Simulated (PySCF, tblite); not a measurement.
Isomers of C4H5FO3Si, one GFN2-xTB conformer each. Single-point energies are computed at PBE0/pcSseg-1 (PySCF, gas phase, no added dispersion term), electronic only.

```json
{"SMILES": "O=CO[C@@H]1C=C(F)[SiH2]O1", "GFN2-xTB relative energy (kJ/mol)": "99.7"}
{"SMILES": "O=C/C=C(/F)[SiH2]OC=O", "GFN2-xTB relative energy (kJ/mol)": "157.0"}
{"SMILES": "O=CC1=C(O[SiH2]O)[C@@H]1F", "GFN2-xTB relative energy (kJ/mol)": "117.9"}
{"SMILES": "O=C1OCOC=C1[SiH2]F", "GFN2-xTB relative energy (kJ/mol)": "0.0"}
```

Conformers: `[O:1]=[CH:2][O:3][C@@H:4]1[CH:5]=[C:6]([F:7])[SiH2:8][O:9]1` with O1–C2–O3–C4 4°, C2–O3–C4–C5 -143°; `[O:1]=[CH:2]/[CH:3]=[C:4](/[F:5])[SiH2:6][O:7][CH:8]=[O:9]` with O1–C2–C3–C4 -5°, C3–C4–Si6–O7 -65°, C4–Si6–O7–C8 10°, Si6–O7–C8–O9 -8°; `[O:1]=[CH:2][C:3]1=[C:4]([O:5][SiH2:6][OH:7])[C@@H:8]1[F:9]` with O1–C2–C3–C4 -9°, C3–C4–O5–Si6 2°, C4–O5–Si6–O7 11°, O5–Si6–O7–H -24°; `[O:1]=[C:2]1[O:3][CH2:4][O:5][CH:6]=[C:7]1[SiH2:8][F:9]` with C6–C7–Si8–F9 12°, O1–C2–O3–C4 168°, C2–O3–C4–O5 47°, O3–C4–O5–C6 -46°, C4–O5–C6–C7 17°.

Q: What does PBE0/pcSseg-1 give for the same structures?

A: 
```tsv
SMILES	PBE0/pcSseg-1 E (Eh)	PBE0/pcSseg-1 (kJ/mol)	GFN2-xTB (kJ/mol)	point group
O=C1OCOC=C1[SiH2]F	-769.79691	0.0	0.0	C1
O=CO[C@@H]1C=C(F)[SiH2]O1	-769.75194	118.1	99.7	C1
O=C/C=C(/F)[SiH2]OC=O	-769.74921	125.3	157.0	C1
O=CC1=C(O[SiH2]O)[C@@H]1F	-769.73209	170.2	117.9	C1
```

Both levels put the same isomer lowest; measured from each level's own lowest isomer, the values differ by up to 52.3 kJ/mol (O=CC1=C(O[SiH2]O)[C@@H]1F: 117.9 against 170.2). As drawn, the lowest has a C(=O)–O unit, an Si–F bond and an Si–C bond, which the highest lacks; the highest has a three-membered ring, an O–H bond and an Si–O bond, which the lowest lacks. Neighbours about 10 kJ/mol apart or less (O=CO[C@@H]1C=C(F)[SiH2]O1 and O=C/C=C(/F)[SiH2]OC=O) can change places with a better method, another conformer or zero-point energy.

Q: Which frontier levels, dipoles and rotational constants go with these structures?

A: 
| SMILES | HOMO (eV, PBE0/pcSseg-1) | LUMO (eV) | dipole (D) | A, B, C (MHz) |
| --- | --- | --- | --- | --- |
| O=C1OCOC=C1[SiH2]F | -8.02 | -1.70 | 3.09 | 2497, 1037, 751.5 |
| O=CO[C@@H]1C=C(F)[SiH2]O1 | -7.95 | -0.62 | 1.84 | 3116, 828.3, 703.3 |
| O=C/C=C(/F)[SiH2]OC=O | -8.07 | -2.54 | 1.31 | 1812, 1308, 1096 |
| O=CC1=C(O[SiH2]O)[C@@H]1F | -8.03 | -2.41 | 1.29 | 1909, 1072, 719.1 |

Q: What happens when harmonic zero-point energies from GFN2-xTB frequencies are added?

A: 
```
                   SMILES  ZPE (kJ/mol)  electronic (kJ/mol)  with ZPE (kJ/mol)
       O=C1OCOC=C1[SiH2]F         225.5                  0.0                0.0
O=CO[C@@H]1C=C(F)[SiH2]O1         223.2                118.1              115.7
    O=C/C=C(/F)[SiH2]OC=O         218.1                125.3              117.8
O=CC1=C(O[SiH2]O)[C@@H]1F         216.1                170.2              160.7
```

The zero-point energies span 9.4 kJ/mol. The order is unchanged.

Wall times with 14 atoms in the input: PBE0/pcSseg-1 NMR shielding in PySCF (4 runs), 42 to 53 s each. They ran on one thread of Arm Neoverse N1 or Arm Neoverse V1. The hosts were shared with other jobs, which can slow a run.
